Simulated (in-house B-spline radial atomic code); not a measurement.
Orbital energies and mean radii along the 15-electron series, configuration 1s2 2s2 2p6 3s2 3p1/2(2) 3p3/2(1). The effective charge is n√(-2ε), a non-relativistic measure. Computed with a B-spline radial code for spherical atoms: Dirac-Hartree-Fock, jj configuration that fills j = l - 1/2 first, finite nuclei.

| ion | Z | energy of 2p3/2 (Eh) | mean radius of 2p3/2 (bohr) | energy of 1s1/2 (Eh) | mean radius of 1s1/2 (bohr) | energy of 3p1/2 (Eh) | mean radius of 3p1/2 (bohr) | energy of 2s1/2 (Eh) | mean radius of 2s1/2 (bohr) | effective charge of 2p3/2 |
| --- | --- | --- | --- | --- | --- | --- | --- | --- | --- | --- |
| At70+ | 85 | -743.09 | 0.060365 | -3768.84 | 0.015281 | -337.8 | 0.14404 | -864.83 | 0.062832 | 77.102 |
| Rn71+ | 86 | -762.94 | 0.059572 | -3873.12 | 0.015036 | -348.05 | 0.14167 | -890.79 | 0.061788 | 78.125 |
| Fr72+ | 87 | -783.06 | 0.058799 | -3979.55 | 0.014795 | -358.52 | 0.13936 | -917.34 | 0.060764 | 79.149 |
| Ra73+ | 88 | -803.46 | 0.058043 | -4088.02 | 0.014559 | -369.19 | 0.13709 | -944.47 | 0.059759 | 80.173 |
| Ac74+ | 89 | -824.14 | 0.057305 | -4198.68 | 0.014326 | -380.08 | 0.13487 | -972.2 | 0.058772 | 81.198 |
| Th75+ | 90 | -845.09 | 0.056583 | -4311.27 | 0.014098 | -391.19 | 0.1327 | -1000.5 | 0.057806 | 82.224 |
| Pa76+ | 91 | -866.32 | 0.055877 | -4426.34 | 0.013872 | -402.52 | 0.13056 | -1029.46 | 0.056854 | 83.25 |
| U77+ | 92 | -887.83 | 0.055187 | -4543.26 | 0.013652 | -414.08 | 0.12847 | -1059 | 0.055922 | 84.277 |
| Np78+ | 93 | -909.61 | 0.054512 | -4662.95 | 0.013434 | -425.88 | 0.12642 | -1089.28 | 0.055002 | 85.305 |
| Pu79+ | 94 | -931.68 | 0.053852 | -4784.48 | 0.01322 | -437.92 | 0.12441 | -1120.13 | 0.054102 | 86.333 |
| Am80+ | 95 | -954.02 | 0.053205 | -4908.68 | 0.01301 | -450.21 | 0.12243 | -1151.73 | 0.053214 | 87.362 |
| Cm81+ | 96 | -976.65 | 0.052573 | -5035.61 | 0.012801 | -462.75 | 0.12049 | -1184.08 | 0.052339 | 88.392 |
| Bk82+ | 97 | -999.55 | 0.051953 | -5164.86 | 0.012596 | -475.55 | 0.11858 | -1217.13 | 0.051479 | 89.423 |
| Cf83+ | 98 | -1022.74 | 0.051346 | -5296.64 | 0.012395 | -488.62 | 0.11671 | -1250.93 | 0.050632 | 90.454 |
| Es84+ | 99 | -1046.21 | 0.050751 | -5431.14 | 0.012195 | -501.96 | 0.11486 | -1285.51 | 0.049798 | 91.486 |
| Fm85+ | 100 | -1069.96 | 0.050169 | -5568.29 | 0.011999 | -515.59 | 0.11304 | -1320.87 | 0.048978 | 92.519 |

Q: How does the screening of 2p3/2 change?

A: Z less the effective charge goes from 7.90 at Z = 85 to 7.48 at Z = 100; as the effective charge is taken from the energy by the non-relativistic formula, relativistic binding enters this too.

Cost: 16 timed runs behind this took 0.14 to 0.24 s of wall time each (median 0.22 s), on one thread (processor not recorded).
